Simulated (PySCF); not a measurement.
This PySCF input asks for the NMR shieldings of SMILES CC[C@@H]1[SiH2][Si@H](C[SiH3])[C@H]1F, C$_{5}$H$_{15}$FSi$_{3}$; the geometry comes from GFN2-xTB.

```python
import basis_set_exchange as bse
import numpy as np
from pyscf import gto, dft
from pyscf.prop import nmr

atoms = """
C    -3.263005   -0.338318   -1.013646
C    -1.984237   -0.918558   -0.425048
C    -1.242805    0.101129    0.430111
Si   -0.498970    1.647588   -0.458553
Si    1.253570    1.028473    0.945299
C     2.969588    0.539919    0.273785
Si    3.006544   -0.685722   -1.180448
C     0.018273   -0.466296    1.111310
F    -0.248600   -0.869219    2.415558
H    -3.763136   -1.068834   -1.645969
H    -3.037396    0.542245   -1.612682
H    -3.947829   -0.044357   -0.220858
H    -2.232127   -1.796563    0.179211
H    -1.328286   -1.249893   -1.235636
H    -1.915695    0.427402    1.229981
H    -1.325428    2.849850   -0.290234
H    -0.375061    1.434930   -1.907433
H     1.428130    1.676584    2.256602
H     3.477349    1.456279   -0.027573
H     3.562525    0.126212    1.090261
H     4.375484   -0.776970   -1.696835
H     2.583892   -2.015048   -0.736731
H     2.112773   -0.208243   -2.239405
H     0.362713   -1.372827    0.599956
"""
names = dict.fromkeys(["C", "Si", "F", "H"], "pcSseg-1")
basis = {el: gto.basis.parse(bse.get_basis(n, elements=[el], fmt="nwchem")) for el, n in names.items()}
mol = gto.M(atom=atoms, basis=basis, charge=0, verbose=0)
mf = dft.RKS(mol, xc="PBE0")
mf.grids.level = 2
mf.grids.alignment = dft.numint.BLKSIZE   # the property module wants whole blocks of grid points
mf.conv_tol = 1e-9
mf.kernel()

calc = nmr.RKS(mf)   # GIAO
C = mf.mo_coeff
Co = C[:, mf.mo_occ > 0]
resp = mf.gen_response(singlet=True, hermi=2)
def vind(x):   # induced exchange potential for any number of trial vectors
    d = np.einsum("pi,xij,qj->xpq", C, 2 * x.reshape(-1, C.shape[1], Co.shape[1]), Co, optimize=True)
    return np.einsum("xpq,pi,qj->xij", resp(d - d.transpose(0, 2, 1)), C, Co, optimize=True).ravel()
mo1, _ = nmr.rhf.solve_mo1(calc, with_cphf=vind)
sigma = calc.kernel(mo1)
for i, s in enumerate(sigma):   # ppm
    print("%2d %-2s %9.2f" % (i, mol.atom_pure_symbol(i), np.trace(s) / 3))
```

Q: What are the results?

A: 
```
 0 C     169.35
 1 C     154.20
 2 C     144.23
 3 Si    424.94
 4 Si    370.23
 5 C     198.02
 6 Si    424.48
 7 C      87.46
 8 F     376.73
 9 H      30.40
10 H      30.85
11 H      30.77
12 H      29.59
13 H      30.31
14 H      29.64
15 H      27.34
16 H      27.72
17 H      26.47
18 H      31.95
19 H      31.35
20 H      27.56
21 H      27.68
22 H      27.71
23 H      26.60
```

These numbers come from an equivalent density-fitted implementation of the same equations, which agrees with the script to about 0.01 ppm for H and up to a few tenths of a ppm for heavy atoms, so last digits may differ.

Q: Turn these shieldings into chemical shifts. δ = σ(ref) − σ, references computed at the same level: ¹³C (σref 186.93) and ²⁹Si (σref 349.16) and ¹H (σref 31.72) vs TMS; ¹⁹F (σref 170.95) vs CFCl3.

A: Averaging equivalent atoms: C 7: 99.5; C 2: 42.7; C 1: 32.7; C 0: 17.6; C 5: -11.1; Si 4: -21.1; Si 6: -75.3; Si 3: -75.8; F 8: -205.8; H 17: 5.25; H 23: 5.12; H 15: 4.37; H 20/21/22: 4.07; H 16: 3.99; H 12: 2.13; H 14: 2.07; H 13: 1.40; H 9/10/11: 1.05; H 19: 0.37; H 18: -0.24 ppm. Unscaled 19F shifts against computed CFCl3 carry errors that often reach 10 to 50 ppm.

Size and cost of the density-fitted run: 249 basis functions, 2.4 min wall time on 1 thread of an Arm Neoverse N1, shared host; peak memory 1.1 GiB.
